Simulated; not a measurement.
Coupled-cluster diagnostics for Ta₂O₄⁺.

Geometry of the doublet (r2SCAN-D4/def2-SVP):

```xyz
6

Ta    0.045    1.174    0.031
Ta    1.081   -1.410    0.152
O    -1.292    1.147    1.395
O     1.760    0.185   -0.444
O     0.247   -1.976   -1.218
O    -1.841    0.881    0.084
```

In the def2 sets Ta takes a core potential; there is no spin–orbit coupling. Correlated methods freeze 4 core orbitals; core or outer-core shells of Ta are correlated, in sets that lack core-valence functions. The structure holds 1 bond(s) between oxygen atoms. Another isomer (doublet) lies 5.37 eV lower at PBE0-D4/def2-TZVP; other spin states weren't run for this one.

Q: Estimate the CCSD(T) correlation energy, the shares of MP2 and (T), T1 and the reference's ⟨S²⟩ for: charge 1, doublet, own geometry in def2-SVP; and the rough time on 4 threads of Arm Neoverse V2 on a shared host.

A: 
| state | basis | correlation (eV) | MP2 share (%) | (T) share (%) | T1 | ⟨S²⟩ (pure) | wall time | remarks |
| --- | --- | --- | --- | --- | --- | --- | --- | --- |
| charge 1, doublet, own geometry | def2-SVP | -36.254 | 97.7 | 5.3 | 0.060 | 1.32 (0.75) | 2.8 min | large T1, spin-contaminated |
Customary marks for T1 are 0.02 (closed shells), 0.045 (open shells) and about 0.05 (3d metals). T1 exceeds 0.02 in 1 of 1 rows and 0.045 in 1; the higher it lies, the less the single-reference result can be trusted.
